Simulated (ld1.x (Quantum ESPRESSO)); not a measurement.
Results of a calculation; reference values are marked as such.
# Pseudopotentials across the periodic table

Generated with ld1.x 7.5 (TM, RRKJ, ultrasoft, PAW), atompaw 4.2 or ONCVPSP 4.0.1. The cutoff is in Ry: for ld1.x and atompaw files where the sum of valence levels is converged to 10 mRy in a Bessel basis, for ONCV files where the hardest occupied wave has 1 mHa per electron of residual kinetic energy. The error is the largest all-electron minus pseudo excitation energy over each file’s own test configurations (ionisations up to +4, promotions, holes and added fractions of an electron), all of which were solved. The labels leave out finer settings (local radius, basis sizes, second energies), which also bear on the numbers. Spin-polarised tests are not counted. The rows are a selection from randomly drawn settings: files with unsolved tests, undetermined cutoffs or missed reference levels are left out.

| element | potential | cutoff (Ry) | largest error (meV) | bound ghosts |
| --- | --- | --- | --- | --- |
| F | TM, PBEsol, scalar-relativistic, rc 0.85/1.50 (sp), local s, core correction no, reference 2s2 2p5 | 110 | +2945 | none |
| Zn | RRKJ, revPBE, fully relativistic, rc 1.65/3.40/1.25 (spd), local s, core correction yes, reference 3d10 4s2 4p0 | 120 | -382 | none |
| Ag | TM semilocal, LDA (PZ), scalar-relativistic, rc 2.55/1.05/1.50 (spd), local d, core correction no, reference 4p6 4d10 5s1 5p0 | 160 | -59 | none |
| In | TM, PBE, scalar-relativistic, rc 2.15/2.40 (sp), local s, core correction no, reference 5s1.5 5p1.5 | 12 | +106 | none |
| Po | TM, PW91, scalar-relativistic, rc 1.95/1.75 (sp), local s, core correction yes, reference 6s2 6p4 | 35 | -474 | none |

Fill in the row for Ba: TM semilocal, LDA (PZ), scalar-relativistic, rc 3.90/4.20/2.80 (spd), local s, core correction yes, reference 5d0.5 6s1.5 6p0.

cutoff 8 Ry, largest error -23 meV, bound ghosts: none.

Fill in the row for Ru: TM semilocal, PBEsol, scalar-relativistic, rc 2.05/2.30/2.10/2.25 (spdf), local p, core correction no, reference 4d6 5s0 5p0.

cutoff 45 Ry, largest error -254 meV, bound ghosts: none.

Cost: 7 timed runs behind this took 0.78 to 2.8 s of wall time each (median 1.8 s), on one thread (processor not recorded).
